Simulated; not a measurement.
Reaction (formal exchange of groups at the Si–C bond): `C[SiH](O)I` + `BC` → `CB[SiH](O)I` + CH₄

Isolated molecules relaxed with PBE0-D4/def2-TZVP; ΔE leaves out vibrations. CCSD(T)/CBS is the MP2 limit (def2-TZVPP, def2-QZVPP) plus CCSD(T) − MP2 in def2-TZVPP, frozen cores. This one scheme is used for every species. DFT in def2-TZVPP. B3LYP here is the variant with VWN-RPA as its local correlation; programs differ in this. def2 core potentials past Kr. For I outer-core shells are correlated without core-valence functions, which leaves a few kJ/mol of doubt a bond. One conformer a species, not always the lowest.

`C[SiH](O)I`:

Cartesian coordinates in Å:
```
C -1.014 -0.330 0.582
Si 0.710 -0.048 -0.041
O 1.028 1.520 -0.390
I 1.012 -1.421 -2.060
H -1.156 -1.382 0.841
H -1.188 0.277 1.475
H -1.756 -0.063 -0.173
H 1.740 -0.457 0.936
H 0.623 1.905 -1.169
```

`BC`:

```xyz
7

B     0.544   -0.105   -0.683
C    -0.416    0.001    0.528
H     1.733   -0.070   -0.531
H     0.120   -0.157   -1.802
H    -0.005   -0.341    1.479
H    -0.565    1.090    0.640
H    -1.411   -0.418    0.370
```

`CB[SiH](O)I`:

```xyz
11

C    -1.685    0.457    0.158
B    -0.630   -0.669    0.330
Si    1.307   -0.375    0.047
O     1.795    1.189    0.119
I     1.030   -1.155   -2.304
H    -2.613    0.121   -0.310
H    -1.330    1.368   -0.325
H    -1.956    0.731    1.192
H    -0.965   -1.793    0.580
H     2.344   -1.268    0.627
H     2.702    1.394   -0.112
```

CH₄:

```xyz
5

C     0.000    0.000    0.000
H    -0.329    0.852   -0.594
H    -0.798   -0.299    0.679
H     0.882    0.278    0.576
H     0.245   -0.831   -0.661
```

```
             level  ΔE (kcal/mol)  difference from CCSD(T)/CBS
         r2SCAN-D4            1.0                         -1.6
           PBE0-D4            0.5                         -2.1
           ωB97X-V            3.1                          0.5
            B2PLYP            3.0                          0.4
              PBE0            1.2                         -1.4
             B3LYP            2.4                         -0.2
CCSD(T)/def2-TZVPP            2.4                         -0.2
     HF/def2-QZVPP            7.1                          4.5
      HF/CBS(def2)            7.2                          4.6
     MP2/CBS(def2)            3.7                          1.1
       CCSD(T)/CBS            2.6                            0
```

Largest T1 diagnostic among the species: 0.011.

In def2-TZVPP, CCSD(T) changes the Hartree–Fock value by −4.4 kcal/mol (the triples alone add −0.8 kcal/mol) and MP2 changes it by −3.4 kcal/mol. The D4 term adds −1.2 kcal/mol with B3LYP and −0.7 kcal/mol with PBE0; it sums over pairs of atoms, weighted by their polarisabilities, and B3LYP, whose exchange is more repulsive, gets the larger term.

CCSD(T)/CBS has its own doubt, a few kJ/mol and more with outer-core shells, so smaller differences from it don't rank the levels.

Wall times of runs on species here (5 to 11 atoms): PBE0-D4/def2-TZVPP single point (4 runs), 0.25 to 3.2 s each on 2 to 4 threads; r2SCAN-D4/def2-TZVPP single point (4 runs), 0.6 to 4.8 s each on 2 to 4 threads; CCSD(T)/def2-QZVPP single point (2 runs), 4.8 to 6.5 s each on 2 threads, plus one NVIDIA H100 GPU for one of the runs; MP2/def2-QZVPP single point (2 runs), 17 to 22 s each on 4 threads; PBE0-D4/def2-TZVP relaxation (4 runs), 0.85 to 52 s each on 2 to 4 threads; CCSD(T)/def2-TZVPP single point (4 runs), 0.55 s to 4.7 min each on 2 to 4 threads. They ran on Arm Neoverse V1 or Arm Neoverse V2 (where recorded). Some hosts and some GPUs were shared, so the times are rough. The program was a development build.
